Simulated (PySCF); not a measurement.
C5H9N, SMILES CNCC=C=C. Atoms are numbered in the order given.

```xyz
15

C      3.0553     0.6389     0.2733
C      1.9221    -0.0137     0.2358
C      0.7858    -0.6643     0.1899
C     -0.4389    -0.1975    -0.5440
N     -1.5830    -0.1743     0.3365
C     -2.8133     0.2054    -0.3095
H      3.2640     1.3723     1.0598
H      3.8338     0.4709    -0.4787
H      0.6905    -1.6153     0.7301
H     -0.2270     0.7761    -1.0385
H     -0.6565    -0.9132    -1.3594
H     -1.3900     0.4368     1.1267
H     -2.7815     1.1895    -0.8280
H     -3.0871    -0.5483    -1.0666
H     -3.6310     0.2380     0.4260
```

Geometry: PBE0-D3(BJ)/def2-SVP. One conformer was computed; it need not be the lowest.

The numbers are results of PBE/def2-TZVP in PySCF, not measurements.

Atomic charges (e):

```csv
atom,IAO,Mulliken,meta-Löwdin,Löwdin
C1,-0.37,-0.30,-0.31,-0.22
C2,(withheld),0.06,0.02,-0.09
C3,-0.20,-0.22,-0.17,-0.18
C4,-0.15,-0.06,-0.10,-0.31
N5,-0.40,-0.28,-0.34,-0.03
C6,(withheld),-0.28,-0.25,-0.37
H7,(withheld),0.13,0.14,0.14
H8,(withheld),0.14,0.14,0.14
H9,0.17,0.12,0.14,0.16
H10,0.11,0.08,0.08,0.12
H11,0.15,0.10,0.12,0.14
H12,(withheld),0.18,0.21,0.17
H13,(withheld),0.09,0.08,0.10
H14,(withheld),0.12,0.11,0.12
H15,(withheld),0.13,0.12,0.12
```

**Question.** Complete the blanks. (An estimate is asked for; the answer gives what the named calculation found.)

**Answer.** 
- C2, IAO: 0.03
- C6, IAO: -0.32
- H7, IAO: 0.17
- H8, IAO: 0.17
- H12, IAO: 0.25
- H13, IAO: 0.11
- H14, IAO: 0.14
- H15, IAO: 0.15

**Question.** Give the Mayer and Wiberg (Löwdin basis) orders of the bonds. (Estimate from the structure and the level; the computed values follow.)

**Answer.** 
| bond | Mayer | Wiberg |
|---|---|---|
| C1–C2 | 1.96 | 2.19 |
| C2–C3 | 1.90 | 2.03 |
| C3–C4 | 0.98 | 1.22 |
| C4–N5 | 1.03 | 1.37 |
| N5–C6 | 1.03 | 1.44 |
| C1–H7 | 0.93 | 0.87 |
| C1–H8 | 0.93 | 0.87 |
| C3–H9 | 0.94 | 0.80 |
| C4–H10 | 0.92 | 0.85 |
| C4–H11 | 0.93 | 0.84 |
| N5–H12 | 0.92 | 0.88 |
| C6–H13 | 0.95 | 0.92 |
| C6–H14 | 0.97 | 0.92 |
| C6–H15 | 0.97 | 0.92 |
